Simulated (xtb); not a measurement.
Someone meant to run xtb with GFN2-xTB on CHN, charge +1, doublet, geometry from GFN2-xTB (a state made from the parent by changing its charge; the spin is typed, not shown lowest), atoms displaced at random by about 0.06 Å a coordinate.

The xtb input:
```
$ xtb mol.xyz --gfn 2 --chrg 1 --uhf 1 --hess --json

# file mol.xyz
3

C      0.00170669    -0.14820502    -0.75924306
N      0.06395147     0.01651264     0.42423284
H     -0.03592445    -0.03530996     1.43443202
```

What the program printed (banner, timings and long lists left out):

```
   ID    Z sym.   atoms
    1    6 C      1
    2    7 N      2
    3    1 H      3

           -------------------------------------------------
          |                Calculation Setup                |
           -------------------------------------------------

           -------------------------------------------------
          |                 G F N 2 - x T B                 |
           -------------------------------------------------

          ...................................................
          :                      SETUP                      :
          :.................................................:
          :  # basis functions                   9          :
          :  # atomic orbitals                   9          :
          :  # shells                            5          :
          :  # electrons                         9          :
          :  max. iterations                   250          :
          :  Hamiltonian                  GFN2-xTB          :
          :  restarted?                      false          :
          :  GBSA solvation                  false          :
          :  PC potential                    false          :
          :  electronic temp.          300.0000000     K    :
          :  accuracy                    1.0000000          :
          :  -> integral cutoff          0.2500000E+02      :
          :  -> integral neglect         0.1000000E-07      :
          :  -> SCF convergence          0.1000000E-05 Eh   :
          :  -> wf. convergence          0.1000000E-03 e    :
          :  Broyden damping             0.4000000          :
          :  net charge                          1          :
          :  unpaired electrons                  1          :
          ...................................................

 iter      E             dE          RMSdq      gap      omega  full diag
   1     -4.6095416 -0.460954E+01  0.133E+01    5.94       0.0  T
   2     -4.5130194  0.965222E-01  0.124E+01    4.22       1.0  T
   3     -4.9301074 -0.417088E+00  0.508E+00    4.69       1.0  T
   4     -4.7877599  0.142348E+00  0.625E+00    4.73       1.0  T
   5     -4.9294164 -0.141657E+00  0.109E+00    4.45       1.0  T
   6     -4.9329953 -0.357890E-02  0.164E-01    4.50       1.0  T
   7     -4.9325560  0.439377E-03  0.348E-01    4.48       1.0  T
   8     -4.9329986 -0.442632E-03  0.343E-02    4.50       1.7  T
   9     -4.9330013 -0.270841E-05  0.220E-02    4.50       2.6  T
[...]
         :: total energy              -4.844133755956 Eh    ::
[...]
          :  imag. cutoff                  -20.0000000 cm⁻¹ :
          :.................................................:

    mode    ω/cm⁻¹     T·S(HO)/kcal·mol⁻¹    T·S(FR)/kcal·mol⁻¹   T·S(vib)
   ------------------------------------------------------------------------
   ------------------------------------------------------------------------

   temp. (K)  partition function   enthalpy   heat capacity  entropy
                                   cal/mol     cal/K/mol   cal/K/mol   J/K/mol
 298.15  VIB   1.01                   36.870      0.544      0.152
         ROT   190.                  888.752      2.981     13.407
         INT   193.                  925.622      3.525     13.559
         TR   0.136E+27             1481.254      4.968     35.802
         TOT                        2406.8760     8.4933    49.3612   206.5273

       T/K    H(0)-H(T)+PV         H(T)/Eh          T*S/Eh         G(T)/Eh
   ------------------------------------------------------------------------
    298.15    0.383560E-02    0.175790E-01    0.234531E-01   -0.587410E-02
   ------------------------------------------------------------------------

         :::::::::::::::::::::::::::::::::::::::::::::::::::::
         ::                  THERMODYNAMIC                  ::
         :::::::::::::::::::::::::::::::::::::::::::::::::::::
         :: total free energy          -4.850007854522 Eh   ::
         ::.................................................::
         :: total energy               -4.844133755985 Eh   ::
         :: zero point energy           0.013743399000 Eh   ::
         :: G(RRHO) w/o ZPVE           -0.019617497537 Eh   ::
         :: G(RRHO) contrib.           -0.005874098537 Eh   ::
         :::::::::::::::::::::::::::::::::::::::::::::::::::::

           -------------------------------------------------
          | TOTAL ENERGY               -4.844133755985 Eh   |
          | TOTAL ENTHALPY             -4.826554755942 Eh   |
          | TOTAL FREE ENERGY          -4.850007854522 Eh   |
          | GRADIENT NORM               0.209683567545 Eh/α |
          | HOMO-LUMO GAP               4.497657107308 eV   |
           -------------------------------------------------
########################################################################
[WARNING] Runtime exception occurred
-1- hessian_numhess: Hessian on incompletely optimized geometry!
########################################################################

normal termination of xtb
```

Q: Find the mistake and give the fix.

A: --hess was run on a geometry that wasn't optimised. The run ends without an error, but with the wrong result: -4.84413 Eh against -4.85495 Eh for the correct input (6.78 kcal/mol). Signs: gap 4.50 eV in place of 5.20 eV; gradient norm 0.210 Eh/bohr in place of 0.001 Eh/bohr. Mend: use --ohess.
```diff
-$ xtb mol.xyz --gfn 2 --chrg 1 --uhf 1 --hess --json
+$ xtb mol.xyz --gfn 2 --chrg 1 --uhf 1 --ohess --json
```
